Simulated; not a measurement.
The gradient vanishes at this geometry of Ge2H5O (charge -1) (point group Cs).

```xyz
8

Ge    -1.3468     0.0279     0.0771
Ge     1.1644     0.0472    -0.0976
O     -2.1134     1.4468    -0.4870
H     -1.6891    -1.3399    -0.6702
H     -1.5377    -0.3491     1.6159
H      1.9083    -1.2477     0.4144
H      1.7326     0.2197    -1.5517
H      1.8817     1.1952     0.6991
```
Charge -1, spin multiplicity 1.

**Question.** A frequency calculation with PBE/def2-TZVPD, restricted as run follows. What does it show?

**Answer.** Minimum. Harmonic wavenumbers (cm⁻¹): 80, 124, 211, 289, 368, 470 (the lowest ones). Another start of this set ends 0.66 eV lower at this level ([OH][GeH2][GeH2-]; C1).
